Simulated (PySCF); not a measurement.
ethenoxysilane (C₂H₆OSi), SMILES C=CO[SiH3]. Atoms are numbered in the order given.

```xyz
10

C     -0.0984     2.3787     0.0000
C      0.3689     1.1289     0.0000
O     -0.4434     0.0389     0.0000
Si     0.0394    -1.5694     0.0000
H     -1.1725     2.5773     0.0000
H      0.5973     3.2185     0.0000
H      1.4493     0.9240     0.0000
H      0.8542    -1.8689    -1.2135
H     -1.2104    -2.3669     0.0000
H      0.8542    -1.8689     1.2135
```

The structure is a stationary point at B3LYP-D3(BJ)/def2-SVP. The geometry has at least one imaginary mode, so it is a saddle point at that level. The values are those of a single conformer.

These are PBE/def2-TZVP in PySCF values and carry that method's errors.

ESP charges are fitted to the potential on shells at 1.4 to 2.0 van der Waals radii. Atomic charges (e):

```
atom    IAO  ESP fit  Mulliken  meta-Löwdin
----  -----  -------  --------  -----------
C1    -0.39    -0.64     -0.29          ___
C2     0.05     0.12      0.03         0.08
O3    -0.55    -0.20     -0.25          ___
Si4    0.81     0.29      0.26         0.68
H5     0.16     0.24      0.12         0.13
H6     0.16     0.22      0.12         0.13
H7     0.13     0.11      0.08          ___
H8    -0.13    -0.06     -0.03        -0.10
H9    -0.11    -0.03     -0.02        -0.08
H10   -0.13    -0.06     -0.03        -0.10
```

Problem. Some entries are withheld; supply them. (The exact figures need the calculation; the answer reports its results.)

Solution. 
- C1, meta-Löwdin: -0.33
- O3, meta-Löwdin: -0.52
- H7, meta-Löwdin: 0.10

Problem. Give the Mayer and Wiberg (Löwdin basis) orders of the bonds. (Estimate from the structure and the level; the computed values follow.)

Solution. 
| bond | Mayer | Wiberg |
|---|---|---|
| C1–C2 | 1.89 | 2.20 |
| C2–O3 | 1.08 | 1.62 |
| O3–Si4 | 1.12 | 1.50 |
| C1–H5 | 0.95 | 0.89 |
| C1–H6 | 0.94 | 0.89 |
| C2–H7 | 0.94 | 0.85 |
| Si4–H8 | 0.93 | 0.96 |
| Si4–H9 | 0.95 | 0.97 |
| Si4–H10 | 0.93 | 0.96 |
